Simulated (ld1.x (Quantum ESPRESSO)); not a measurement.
## u(r) = r·R(r): atom against pseudo-atom (Np)

Columns: radius, all-electron u(r) and pseudo u(r) of the 6p shell (level -37.47 eV) of neptunium in the configuration [Xe] 4f14 5d10 5f4 6s2 6p6 6d1 7s0 7p0; LDA (PZ), scalar-relativistic, PAW scheme, ld1.x (Quantum ESPRESSO) 7.5.

```
r (bohr)  all-electron  pseudo
   0.200        0.1756  0.0411
   0.400       -0.0652  0.1564
   0.600       -0.4755  0.3238
   0.800       -0.1662  0.5118
   1.000        0.3197  0.6867
   1.200        0.6761  0.8198
   1.400        0.8534  0.8927
   1.600        0.8929  0.9006
   1.800        0.8474  0.8516
   2.000        0.7584  0.7630
   2.200        0.6530  0.6556
   2.400        0.5472  0.5476
   2.600        0.4494  0.4494
   2.800        0.3634  0.3634
   3.000        0.2904  0.2904
   3.200        0.2298  0.2298
   3.400        0.1803  0.1803
   3.600        0.1405  0.1405
   3.800        0.1089  0.1089
   4.000        0.0840  0.0840
   4.200        0.0644  0.0644
   4.400        0.0493  0.0493
   4.600        0.0375  0.0375
   4.800        0.0285  0.0285
   5.000        0.0216  0.0216
   5.200        0.0163  0.0163
```

(1) How many radial nodes do the two functions have?

(2) At about which radius was the pseudo-wave matched?

(3) Where does each function peak?

(4) Is the pseudo-wave norm-conserving?

## Answers

(1) The all-electron 6p function has n − l − 1 = 4 (the table is too coarse to show those close to the nucleus); the pseudo-wave has 0, since the states of the same l below it are removed with the core.

(2) 2.55 bohr, where the columns begin to agree (steps of 0.20 bohr).

(3) Outermost all-electron maximum near 1.60 bohr, pseudo maximum near 1.60 bohr (to the table’s step).

(4) No, it belongs to a PAW set: the norm inside the radius is not constrained, and the difference is carried by the augmentation charge.

Time and hardware: the run behind this took 2.2 s (wall time) on one thread (processor not recorded).
